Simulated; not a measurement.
Born–Oppenheimer molecular dynamics of C2H3BF (7 atoms, charge 0, multiplicity 2). It starts at the highest image of a converged band, a first-order saddle point between two minima.

These are results of UKS B3LYP-D4/def2-SVP, not measurements.

```json
{
  "ensemble": "NVE (velocity Verlet)",
  "time step": "0.5 fs",
  "steps asked": "200",
  "starting velocities drawn for": "300 K",
  "seed": "12195"
}
```

Frames 2.5 fs apart, positions in Å, forces in eV/Å.

Velocities at 20.0 fs (Å/ps):

```
C -4.92 -2.15 14.62
B 12.87 -8.55 -11.49
C 5.47 -0.82 -2.92
F -3.54 2.58 1.61
H 4.37 3.01 -19.29
H -115.40 78.34 -12.36
H 33.39 -2.83 -14.79
```

```xyz
7
Properties=species:S:1:pos:R:3:forces:R:3 time_fs=20.0 energy_less_start_eV=-1.327 T=2351
C -0.462 0.798 -0.709 0.32 0.23 -0.35
B 0.418 -0.267 -0.087 -0.03 0.15 -0.65
C 0.906 -1.316 0.612 0.12 -0.22 0.66
F 1.245 -2.036 1.631 0.14 -0.08 -0.34
H -1.315 0.576 -1.335 0.20 -0.44 -1.52
H -1.095 0.824 0.123 -1.48 0.14 2.81
H -0.214 1.858 -0.721 0.72 0.22 -0.62
7
Properties=species:S:1:pos:R:3:forces:R:3 time_fs=22.5 energy_less_start_eV=-1.344 T=2376
C -0.477 0.794 -0.671 -3.32 1.68 1.30
B 0.449 -0.288 -0.117 -0.91 0.57 -0.15
C 0.920 -1.319 0.606 0.17 -0.39 0.71
F 1.236 -2.029 1.635 0.26 -0.16 -0.31
H -1.287 0.573 -1.421 1.30 -0.19 -0.39
H -1.387 1.017 0.134 2.34 -0.76 -0.78
H -0.113 1.848 -0.775 0.15 -0.75 -0.38
7
Properties=species:S:1:pos:R:3:forces:R:3 time_fs=25.0 energy_less_start_eV=-0.957 T=1781
C -0.507 0.798 -0.628 -3.11 2.15 -0.21
B 0.475 -0.305 -0.148 -1.47 0.71 0.32
C 0.935 -1.324 0.604 -0.04 -0.10 0.36
F 1.229 -2.023 1.637 0.42 -0.34 -0.10
H -1.187 0.557 -1.531 1.34 -0.01 0.79
H -1.555 1.167 0.114 3.37 -1.39 -1.33
H -0.003 1.798 -0.851 -0.52 -1.01 0.17
7
Properties=species:S:1:pos:R:3:forces:R:3 time_fs=27.5 energy_less_start_eV=-1.131 T=2046
C -0.552 0.813 -0.585 -0.55 1.18 -1.59
B 0.493 -0.319 -0.177 -2.01 0.72 0.80
C 0.949 -1.329 0.604 -0.38 0.43 -0.13
F 1.222 -2.019 1.640 0.64 -0.59 0.18
H -1.012 0.539 -1.598 0.38 -0.07 0.95
H -1.527 1.236 0.018 2.64 -1.46 -0.75
H 0.078 1.692 -0.917 -0.72 -0.21 0.53
7
Properties=species:S:1:pos:R:3:forces:R:3 time_fs=30.0 energy_less_start_eV=-0.593 T=1213
C -0.597 0.832 -0.552 7.57 -3.36 -5.60
B 0.500 -0.328 -0.202 -2.37 0.78 1.49
C 0.962 -1.331 0.603 -0.63 0.96 -0.50
F 1.218 -2.016 1.643 0.75 -0.78 0.30
H -0.816 0.518 -1.612 -0.87 -0.09 0.52
H -1.373 1.232 -0.104 -4.12 1.58 3.16
H 0.120 1.576 -0.953 -0.32 0.92 0.64
7
Properties=species:S:1:pos:R:3:forces:R:3 time_fs=32.5 energy_less_start_eV=-0.404 T=914
C -0.609 0.836 -0.544 5.63 -2.74 -3.34
B 0.494 -0.333 -0.218 -2.21 0.55 2.13
C 0.972 -1.330 0.599 -0.78 1.05 -0.57
F 1.216 -2.016 1.646 0.73 -0.66 0.11
H -0.671 0.491 -1.596 -1.85 -0.15 -0.22
H -1.411 1.300 -0.071 -1.63 0.24 1.27
H 0.143 1.512 -0.951 0.11 1.71 0.62
7
Properties=species:S:1:pos:R:3:forces:R:3 time_fs=35.0 energy_less_start_eV=-0.175 T=573
C -0.591 0.826 -0.554 1.47 0.32 -0.31
B 0.476 -0.336 -0.223 -1.83 0.31 2.42
C 0.977 -1.323 0.593 -0.70 0.69 -0.18
F 1.216 -2.018 1.650 0.60 -0.30 -0.37
H -0.632 0.457 -1.592 -1.98 0.04 -0.54
H -1.557 1.387 0.044 2.80 -2.28 -1.67
H 0.168 1.545 -0.911 -0.34 1.22 0.66
7
Properties=species:S:1:pos:R:3:forces:R:3 time_fs=37.5 energy_less_start_eV=-0.531 T=1123
C -0.565 0.818 -0.566 0.84 1.44 -0.66
B 0.448 -0.336 -0.214 -1.37 0.10 2.29
C 0.980 -1.312 0.586 -0.46 0.14 0.39
F 1.218 -2.020 1.653 0.41 0.11 -0.91
H -0.708 0.427 -1.614 -1.27 0.64 0.28
H -1.555 1.349 0.071 2.89 -2.28 -1.80
H 0.171 1.647 -0.834 -1.04 -0.15 0.40
7
Properties=species:S:1:pos:R:3:forces:R:3 time_fs=40.0 energy_less_start_eV=-1.393 T=2443
C -0.535 0.816 -0.582 1.68 0.73 -2.42
B 0.412 -0.336 -0.192 -0.75 -0.15 1.80
C 0.980 -1.302 0.581 -0.17 -0.34 0.89
F 1.222 -2.022 1.653 0.22 0.40 -1.25
H -0.858 0.434 -1.620 -0.10 0.96 0.93
H -1.392 1.180 0.000 -0.10 -0.80 0.29
H 0.117 1.743 -0.734 -0.78 -0.80 -0.24
7
Properties=species:S:1:pos:R:3:forces:R:3 time_fs=42.5 energy_less_start_eV=-1.289 T=2299
C -0.494 0.817 -0.612 3.80 -0.62 -5.05
B 0.371 -0.337 -0.161 0.04 -0.24 0.97
C 0.979 -1.292 0.581 0.10 -0.70 1.31
F 1.226 -2.023 1.649 0.07 0.47 -1.30
H -1.015 0.496 -1.577 0.78 0.78 0.50
H -1.261 0.969 -0.032 -4.81 0.57 4.17
H 0.020 1.797 -0.648 0.02 -0.25 -0.60
7
Properties=species:S:1:pos:R:3:forces:R:3 time_fs=45.0 energy_less_start_eV=-1.537 T=2673
C -0.440 0.815 -0.661 -3.46 -0.11 0.85
B 0.331 -0.339 -0.124 0.54 -0.14 0.19
C 0.979 -1.286 0.587 0.17 -0.75 1.32
F 1.230 -2.023 1.641 0.07 0.26 -0.95
H -1.130 0.604 -1.506 0.79 0.29 -0.41
H -1.337 0.781 0.122 1.51 0.18 -0.67
H -0.079 1.837 -0.594 0.38 0.28 -0.32
7
Properties=species:S:1:pos:R:3:forces:R:3 time_fs=47.5 energy_less_start_eV=-0.866 T=1641
C -0.400 0.814 -0.709 -4.00 0.53 2.42
B 0.294 -0.341 -0.086 0.48 0.11 -0.33
C 0.979 -1.284 0.599 0.00 -0.29 0.70
F 1.235 -2.022 1.630 0.20 -0.23 -0.22
H -1.199 0.728 -1.457 0.56 -0.27 -0.75
H -1.357 0.608 0.260 2.36 0.66 -1.80
H -0.157 1.886 -0.559 0.40 -0.52 -0.03
```

Of the whole run (100 fs, mean temperature of the second half 1682 K): The conserved energy stayed within 1.4 meV per atom of its start (net change 0.13 meV per atom), so the integration is sound. The kinetic energy rose, since the run started high on the potential surface and went downhill. It ends in pieces (C2H2BF + H), so much of that is their flight and rotation, not heat. A run of 0.1 ps of so small a system gives no equilibrium averages.

The run took 9.2 min on 2 threads of Intel(R) Xeon(R) Platinum 8259CL CPU @ 2.50GHz (Skylake/Cascade Lake), on a shared host, peak memory 0.19 GiB.
